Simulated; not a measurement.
The plutonium ion Pu2+, configuration [Xe] 4f14 5d10 5f6 6s1.75 6p6 7s0.25 (fractional occupations, a model configuration).

Method: Dirac Kohn-Sham, exchange-only PBE, spin-unpolarised, spherical densities, finite nucleus; open shells fill j = l - 1/2 first; Fermi nuclear charge, rms radius 5.8948 fm; computed with a radial shooting solver on a logarithmic mesh with Libxc functionals.

Energy parts (hartree):
total: -29662.8649
kinetic: 36703.9960
electron-nucleus: -76866.1916
Hartree: 10991.2508
exchange: -491.9201

Orbitals (lengths in bohr, moments of r in powers of bohr; r(90%) holds 90 % of the orbital's charge):
orbital  occ.  eigenvalue (hartree)      <r>  r(90%)
1s1/2       2             -4479.131  0.01323  0.0246
2s1/2       2             -843.7964  0.05470  0.0867
2p1/2       2             -815.2608  0.04413  0.0749
2p3/2       4             -658.6718  0.05463  0.0888
3s1/2       2             -214.7667   0.1425   0.211
3p1/2       2             -201.5502   0.1336   0.202
3p3/2       4             -165.2685   0.1525   0.228
3d3/2       4             -144.1226   0.1313   0.204
3d5/2       6             -136.8468   0.1369   0.211
4s1/2       2             -55.68512   0.3092   0.443
4p1/2       2             -49.64580   0.3070   0.445
4p3/2       4             -40.08395   0.3440   0.497
4d3/2       4             -30.41535   0.3398   0.503
4d5/2       6             -28.66813   0.3508   0.519
4f5/2       6             -15.94632   0.3380   0.523
4f7/2       8             -15.48253   0.3433   0.530
5s1/2       2             -12.77415   0.6404   0.904
5p1/2       2             -10.38381   0.6643   0.945
5p3/2       4              -8.06327   0.7440    1.06
5d3/2       4              -4.54869   0.8289    1.21
5d5/2       6              -4.20408   0.8572    1.25
5f5/2       6              -0.56215    1.372    2.25
5f7/2       0              -0.52439    1.421    2.35
6s1/2    1.75              -2.26618    1.420    2.02
6p1/2       2              -1.57679    1.589    2.29
6p3/2       4              -1.21096    1.838    2.66
7s1/2    0.25              -0.53639    3.551    5.06

The highest occupied level is 7s1/2 at -14.596 eV. The density falls to 0.001 e/bohr^3 at r = 3.96 bohr. The electron density at the nucleus is 7.244e+06 e/bohr^3. Summed over all electrons, <r^2> = 59.69 bohr^2, which gives a Langevin (diamagnetic) susceptibility term of -47.3 x 10^-6 cm^3/mol.

The calculation behind this took 0.22 s (wall time) on one thread (processor not recorded).
